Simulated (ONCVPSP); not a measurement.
# Building the ONCV potential for thallium (PBE, scalar-relativistic).

Input for ONCVPSP 4.0.1:

```
# ATOM AND REFERENCE CONFIGURATION
# atsym  z   nc   nv     iexc    psfile
  Tl 81.00   13    1        4      upf
#
#   n    l    f
    1    0    2.00
    2    0    2.00
    2    1    6.00
    3    0    2.00
    3    1    6.00
    3    2   10.00
    4    0    2.00
    4    1    6.00
    4    2   10.00
    4    3   14.00
    5    0    2.00
    5    1    6.00
    5    2   10.00
    6    0    2.00
#
# PSEUDOPOTENTIAL AND OPTIMIZATION
# lmax
    2
#
#   l,   rc,      ep,       ncon, nbas, qcut
    0    2.20    0.00    5    9    3.30
    1    1.95    0.09    4    8    3.60
    2    2.25    0.05    5   10    4.50
#
# LOCAL POTENTIAL
# lloc, lpopt,  rc(5),   dvloc0
    4    3    1.30    4.00
#
# VANDERBILT-KLEINMAN-BYLANDER PROJECTORs
# l, nproj, debl
    0    2    2.70
    1    2    3.40
    2    2    3.30
#
# MODEL CORE CHARGE
# icmod, fcfact, rcfact
    0    0.00    0.00
#
# LOG DERIVATIVE ANALYSIS
# epsh1, epsh2, depsh
   -2.00    5.00    0.02
#
# OUTPUT GRID
# rlmax, drl
    6.00    0.01
#
# TEST CONFIGURATIONS
# ncnf
    4
# nvcnf
#   n    l    f
    2
    6    0    2.00
    6    1    1.00
#
    1
    6    0    1.00
#
    2
    6    0    2.00
    6    1    0.50
#
    2
    6    0    1.00
    6    1    1.00
#
```

Command:

```bash
oncvpsp.x < Tl.dat > Tl.out
```

Output (shortened: citation, most of the input echo, consistency checks and plot data are left out):

```
ONCVPSP  (Optimized Norm-Conservinng Vanderbilt PSeudopotential)
scalar-relativistic version 4.0.1

#   n    l    f        energy (Ha)
    1    0    2.00    -3.1474353E+03
    2    0    2.00    -5.6060589E+02
    2    1    6.00    -4.8210537E+02
    3    0    2.00    -1.3401580E+02
    3    1    6.00    -1.1142784E+02
    3    2   10.00    -8.8055901E+01
    4    0    2.00    -3.0119687E+01
    4    1    6.00    -2.2717470E+01
    4    2   10.00    -1.4049271E+01
    4    3   14.00    -4.4577822E+00
    5    0    2.00    -5.0817511E+00
    5    1    6.00    -3.0644896E+00
    5    2   10.00    -8.3623368E-01
    6    0    2.00    -5.9935124E-01

Reference configufation results
  iterations    22
  all-electron total energy (Ha)   -2.02457555D+04

Begin loop to  construct optimized pseudo wave functions
and semi-local pseudopoentials for all angular momenta

   Wellstate for l =  0  n =  8
     eigenvalue =   2.1006
     asymptotic potential =   2.6006
     half-point radius =  3.7572

Calculating optimized projector #   1

 for l=   0

    Fraction of norm inside rc  0.459727
    Optimizing pswf for qcut=   3.29 a_B^-1,  ecut=   5.42 Ha
    Residual kinetic energy error=  1.77D-03 Ha
 ERROR pspot:  first pseudo wave function has node,          program will stop
 ERROR pspot: try changing psp parameters for this l
```

The run stopped because the optimised pseudo-wave of the first projector has a node, so the radial equation cannot be inverted for a potential.

The run took about 0.39 s on one core of a shared server CPU.
